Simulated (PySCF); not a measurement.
Two structures of CH5F2NSi, singlet, reached by relaxing down either side of one saddle point (PBE0-D4/def2-TZVP). Energies are electronic, without zero-point energy. Computed with PySCF 2.14 with density fitting (its default auxiliary sets; JK sets also for MP2 and CCSD(T)) (basis: def2-TZVPP and def2-QZVPP); correlated methods freeze the cores. Extrapolation: Hartree–Fock as exp(−7.88 √X), correlation as X^−2.97. First:

Si1  (-0.910, 0.678, 0.838)
N2  (0.376, -0.212, 0.223)
C3  (0.726, -0.371, -1.176)
H4  (-1.051, 0.435, 2.282)
F5  (-2.243, 0.298, 0.060)
F6  (-0.784, 2.248, 0.607)
H7  (1.073, -0.543, 0.870)
H8  (-0.122, -0.087, -1.801)
H9  (1.578, 0.251, -1.468)
H10  (0.962, -1.414, -1.405)
(Å)

Second:

Si1  (-1.255, 0.960, 1.096)
N2  (0.184, -0.479, 0.676)
C3  (0.706, -0.464, -0.701)
H4  (-0.233, -1.380, 0.892)
F5  (-2.057, 0.507, -0.262)
F6  (-0.261, 2.094, 0.449)
H7  (0.935, -0.341, 1.346)
H8  (-0.127, -0.614, -1.385)
H9  (1.135, 0.516, -0.894)
H10  (1.459, -1.238, -0.857)
(Å)

Problem. Which bonds change from the first to the second?

Solution. CH₅F₂NSi ([CH3][NH][SiH]([F])[F]) → CH₅N ([CH3][NH2]) + SiF₂ (still joined by a long Si–N bond); bonds formed: N2–H4; bonds broken: Si1–H4; bonds weakened to dative contacts: Si1–N2.

Problem. Give the saddle point's structure and its height above each. (Judge from chemistry; the value comes from the calculation.)

Solution. By the calculation: 312.8 kJ/mol above the first and 180.0 kJ/mol above the second (CCSD(T) at an estimated basis limit (MP2 extrapolated from triple and quadruple zeta, plus CCSD(T) − MP2 in triple zeta)).
Si1  (-1.070, 0.786, 1.058)
N2  (0.341, -0.199, 0.430)
C3  (0.629, -0.628, -0.936)
H4  (-0.555, -0.718, 1.390)
F5  (-1.989, 0.772, -0.262)
F6  (-0.603, 2.317, 1.186)
H7  (1.170, -0.128, 1.013)
H8  (-0.314, -0.741, -1.471)
H9  (1.229, 0.120, -1.463)
H10  (1.162, -1.580, -0.945)
(Å)

T1 diagnostic: at most 0.014. The restricted Hartree–Fock reference is unstable towards an unrestricted one at one or more of these structures.

Losses and insertions of silylenes and their heavier kin drive the gas-phase chemistry of silicon and germanium vapour deposition.

Labels in which every atom is bracketed show which atoms are joined, not bond orders.

For scale, one of the runs: CCSD(T)/def2-TZVPP, 236 basis functions, launched by `OMP_NUM_THREADS=4 python run.py`. Hardware: 4 CPU threads of an Intel Xeon, shared host. Wall time 31 min; peak host memory 5.2 GiB.
